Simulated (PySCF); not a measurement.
Predicted microwave data (PBE0/def2-SVPD in PySCF (dipole) on a GFN2-xTB geometry, gas phase) for one isomer of C5H8OS:

| Item | Value |
| --- | --- |
| Rotational constants | A = 3351, B = 1545, C = 1145 MHz |
| Dipole components | \|μa\| = 2.01 D, \|μb\| = 2.71 D, \|μc\| = 0.34 D |
| Inertial defect | -36.53 u·Å² |
| κ | -0.64 |

**Question.** Which structure is it? (One computed conformer of each.)
A. `[CH2:1]=[CH:2][CH2:3][O:4][C:5]([CH3:6])=[S:7]` with C1–C2–C3–O4 136°, C2–C3–O4–C5 177°, C3–O4–C5–C6 180°
B. `[CH3:1][O:2][C@H:3]1[CH2:4][CH:5]=[CH:6][S:7]1` with C1–O2–C3–C4 173°, O2–C3–C4–C5 107°, C3–C4–C5–C6 10°, C5–C6–S7–C3 -7°, O2–C3–S7–C6 -107°
C. `[CH3:1][C@@H:2]1[CH2:3][C:4](=[O:5])[CH2:6][S:7]1` with C1–C2–C3–C4 -81°, C2–C3–C4–O5 153°, C3–C4–C6–S7 1°, C4–C6–S7–C2 19°
D. `[CH3:1][S@@:2](=[O:3])[C@@H:4]1[C@@H:5]2[CH2:6][C@H:7]12` with C1–S2–C4–C5 133°
E. `[CH:1]#[C:2][CH2:3][S@@:4](=[O:5])[CH2:6][CH3:7]` with C2–C3–S4–O5 -173°, C3–S4–C6–C7 -179°
F. `[O:1]=[C:2]1[CH2:3][CH2:4][S:5][CH2:6][CH2:7]1` with O1–C2–C3–C4 -118°, C2–C3–C4–S5 -63°, C3–C4–S5–C6 59°, C4–S5–C6–C7 -59°

**Answer.** E. It is C#CC[S@@](=O)CC, an asymmetric top, point group C1. The candidates at the same level (rigid rotor, commonest isotopes):

| SMILES | A (MHz) | B (MHz) | C (MHz) | μa (D) | μb (D) | μc (D) | Δ (u·Å²) | point group | rotor |
| --- | --- | --- | --- | --- | --- | --- | --- | --- | --- |
| CO[C@H]1CC=CS1 | 3907 | 1899 | 1419 | 0.35 | 0.90 | 0.61 | -39.39 | C1 | asymmetric top |
| C[S@@](=O)[C@@H]1[C@@H]2C[C@@H]21 | 4493 | 1664 | 1463 | 3.83 | 2.66 | 0.45 | -70.80 | C1 | asymmetric top |
| C[C@@H]1CC(=O)CS1 | 3233 | 2023 | 1512 | 1.68 | 1.01 | 0.45 | -71.92 | C1 | asymmetric top |
| C#CC[S@@](=O)CC | 3351 | 1545 | 1145 | 2.01 | 2.71 | 0.34 | -36.53 | C1 | asymmetric top |
| O=C1CCSCC1 | 3928 | 1868 | 1401 | 1.34 | 0.00 | 0.59 | -38.57 | Cs | asymmetric top |
| C=CCOC(C)=S | 4681 | 1101 | 918.8 | 1.64 | 1.71 | 0.09 | -16.90 | C1 | near-prolate asymmetric top |

`C=CCOC(C)=S` has A 40 % too high; `O=C1CCSCC1` has C 22 % too high; `C[S@@](=O)[C@@H]1[C@@H]2C[C@@H]21` has A 34 % too high; `CO[C@H]1CC=CS1` has C 24 % too high; `C[C@@H]1CC(=O)CS1` has C 32 % too high. No structure here is proved a minimum.

Run times: 6 timed runs behind this (TDDFT PBE0/def2-SVPD; inputs of 15 atoms) took 29 to 53 s of wall time each (median 35 s), on one thread of various Arm Neoverse processors (where recorded). Some hosts were shared, so the times are rough.
